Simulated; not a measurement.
`C[CH](C)[GaH2]` and `C#CC(C)C` differ in one atom or group.

PBE0-D4/def2-TZVP geometries, multiplicity 1.

Scalar relativity is left out up to krypton.

```csv
property,`C[CH](C)[GaH2]`
HOMO–LUMO gap (B3LYP/def2-TZVPP) / eV,5.26
HOMO–LUMO gap (ωB97M-V/def2-TZVPP) / eV,9.55
LUMO energy (ωB97M-V/def2-TZVPP) / eV,0.20
HOMO–LUMO gap (PBE/def2-TZVPP) / eV,3.76
size of the dipole moment (B3LYP/def2-TZVPP) / D,0.78
LUMO energy (B3LYP/def2-TZVPP) / eV,-1.74
```

Question: What does the change do to each property? (Best estimate.)

Answer: Computed: 
| property | `C#CC(C)C` | shift |
| --- | --- | --- |
| HOMO–LUMO gap (B3LYP/def2-TZVPP) / eV | 8.05 | 2.79 |
| HOMO–LUMO gap (ωB97M-V/def2-TZVPP) / eV | 12.42 | 2.87 |
| LUMO energy (ωB97M-V/def2-TZVPP) / eV | 2.48 | 2.28 |
| HOMO–LUMO gap (PBE/def2-TZVPP) / eV | 6.46 | 2.70 |
| size of the dipole moment (B3LYP/def2-TZVPP) / D | 0.78 | 0.00 |
| LUMO energy (B3LYP/def2-TZVPP) / eV | 0.62 | 2.36 |

With PBE0 the HOMO falls by 0.47 eV and the LUMO rises by 2.38 eV, so the gap widens by about 2.85 eV. PBE moves the HOMO by -0.42 eV and ωB97M-V by -0.59 eV. Dipoles are sizes alone; their direction can turn.

B3LYP here is the variant with VWN-RPA as its local correlation; programs differ in this.

Positive LUMOs are unbound, so they and the gaps depend on the basis.

Wall times of runs on species here (13 atoms): PBE0-D4/def2-TZVPP single point (2 runs), 2.8 to 3 s each; B97M-V/def2-TZVPP single point (2 runs), 9 s each; PBE0-D4/def2-TZVP relaxation (2 runs), 20 s to 1.8 min each; PBE0-D4/def2-TZVP vibrational analysis (2 runs), 2.5 to 2.7 min each. They ran on 4 threads of Arm Neoverse V1 or Arm Neoverse V2. The hosts were shared with other jobs. The program was a development build.
